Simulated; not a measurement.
Results of a calculation; reference values are marked as such.
Task: Level of theory: scalar-relativistic Kohn-Sham, LDA (Slater exchange, Perdew-Wang correlation), spin-polarised, spherical densities, finite nucleus; open shells are filled with parallel spins first (spin-orbit coupling, left out, can overturn this in heavy ions); Fermi nuclear charge, rms radius of each element as measured or else 0.836 A^(1/3) + 0.57 fm (a radial shooting solver on a logarithmic mesh with Libxc functionals). Response by self-consistent Sternheimer equations with the Hartree and adiabatic LDA kernel, the relativistic mass of each level held fixed and spin-orbit coupling left out. For heavy and open-shell atoms this level of theory can miss by tens of per cent. Estimate the static dipole polarisabilities of Mg ([Ne] 3s2) and Pa+ ([Rn] 5f2 7s2) and the C6 coefficients of the three pairs.

Result: alpha = 71.01 and 82.67 bohr^3; C6 = 618.3 (Mg-Mg), 808.1 (Mg-Pa+), 1097 (Pa+-Pa+) hartree bohr^6.

Of two timed runs behind this, the shorter took 0.45 s of wall time and the longer 2.7 s, on one thread (processor not recorded).
